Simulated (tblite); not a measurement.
Species: C₄H₉FO₃Si.
Z-matrix (Å and degrees, GFN2-xTB geometry), rows numbered from 1:
```
C 
O   1  1.4041
C   2  1.4082  1  112.98
C   3  1.5242  2  108.33  1  -179.97
C   4  1.5033  3  112.06  2  -179.92
O   5  1.2006  4  125.59  3    -0.04
O   5  1.3303  4  112.20  3   179.99
Si  7  1.6481  5  125.28  4   179.93
F   8  1.5981  7   98.77  5  -179.91
H   1  1.0879  2  106.52  3   179.93
H   1  1.0971  2  111.32  3    60.57
H   1  1.0970  2  111.29  3   -60.71
H   3  1.1007  2  110.50  1    59.61
H   3  1.1007  2  110.55  1   -59.45
H   4  1.0922  3  110.08  2    58.92
H   4  1.0921  3  109.98  2   -58.69
H   8  1.4475  7  111.05  5    67.13
H   8  1.4475  7  111.07  5   -66.99
```

Computed values, GFN2-xTB/tblite, gas phase, harmonic and unscaled. Errors from tens to a few hundred cm⁻¹ against measured bands are possible. Modes of hydrogen on silicon can be 10 to 20 % off. One conformer, not necessarily the lowest.

Harmonic wavenumbers (cm⁻¹): 32.1, 45.0, 55.6, 58.1, 96.7, 128.3, 137.2, 205.4, 227.5, 297.7, 305.0, 478.1, 531.1, 548.3, 610.2, 670.7, 739.3, 764.8, 789.3, 804.8, 859.4, 969.4, 998.2, 1023.4, 1087.1, 1120.6, 1127.7, 1158.3, 1164.7, 1188.9, 1243.0, 1279.9, 1355.5, 1406.7, 1429.7, 1467.3, 1489.4, 1497.8, 1772.0, 2387.8, 2407.3, 2854.0, 2887.7, 2897.3, 2920.8, 2971.5, 2988.2, 3032.2.

A = 5494, B = 439.9, C = 412.5 MHz; mass 152.030 u (most abundant isotopes); point group Cs, symmetry number 1.

Question: What is the zero-point energy?

Answer: Half the sum of the wavenumbers: 28256 cm⁻¹ = 80.79 kcal/mol.

Question: What is S at 500 K and 1 bar for an ideal gas of classical rigid rotors and harmonic oscillators?

Answer: Translation 43.56, rotation 31.70, vibration 61.74: S = 137.0 cal/(mol K).

Question: And Cp and H(500 K) − H(0)?

Answer: Cp = 57.79 cal/(mol K), of which vibrations give 49.84 (their classical limit is 48 R = 95.4); H(500 K) − H(0) = 18.07 kcal/mol without the zero-point energy, 14.09 from vibrations.

Question: Blend soft modes into free rotors: weight 1/[1 + (100 cm⁻¹/ν̃)⁴] for the oscillator and the rest for a rotor with moment μB/(μ + B), μ = h/(8π²ν), B = 10⁻⁴⁴ kg m². What vibrational entropy results?

Answer: 53.68 cal/(mol K) in place of 61.74, which changes −T·S at 500 K by +4.03 kcal/mol.

Question: How do the functions run with temperature in this model?

Answer: 
```json
{"T (K)": "150", "S (cal/(mol K))": "88.6", "Cp (cal/(mol K))": "27.7", "H − H(0) (kcal/mol)": "2.94", "G − H(0) (kcal/mol)": "-10.36", "ln q(vib)": "5.68"}
{"T (K)": "250", "S (cal/(mol K))": "104.8", "Cp (cal/(mol K))": "36.5", "H − H(0) (kcal/mol)": "6.14", "G − H(0) (kcal/mol)": "-20.06", "ln q(vib)": "9.27"}
{"T (K)": "298.15", "S (cal/(mol K))": "111.6", "Cp (cal/(mol K))": "41.0", "H − H(0) (kcal/mol)": "8.01", "G − H(0) (kcal/mol)": "-25.27", "ln q(vib)": "10.84"}
{"T (K)": "400", "S (cal/(mol K))": "125.0", "Cp (cal/(mol K))": "50.1", "H − H(0) (kcal/mol)": "12.66", "G − H(0) (kcal/mol)": "-37.33", "ln q(vib)": "13.98"}
{"T (K)": "600", "S (cal/(mol K))": "148.1", "Cp (cal/(mol K))": "64.1", "H − H(0) (kcal/mol)": "24.17", "G − H(0) (kcal/mol)": "-64.69", "ln q(vib)": "19.66"}
{"T (K)": "900", "S (cal/(mol K))": "176.9", "Cp (cal/(mol K))": "77.5", "H − H(0) (kcal/mol)": "45.60", "G − H(0) (kcal/mol)": "-113.60", "ln q(vib)": "27.29"}
```

q(vib) and H(0) count from the zero-point level.

Question: What must be added to the electronic energy to get the Gibbs energy at 500 K and 1 bar?

Answer: ZPE + [H(500 K) − H(0)] − T·S = 80.79 + 18.07 − 68.50 = 30.36 kcal/mol.

Hindered rotation and anharmonicity are outside this model. Other conformers, if any are populated, would add a mixing term that is left out.

Cost: the GFN2-xTB harmonic vibrations run behind this (18 atoms in its input) took 1.1 s of wall time on one thread of Arm Neoverse N1. The host was shared with other jobs.
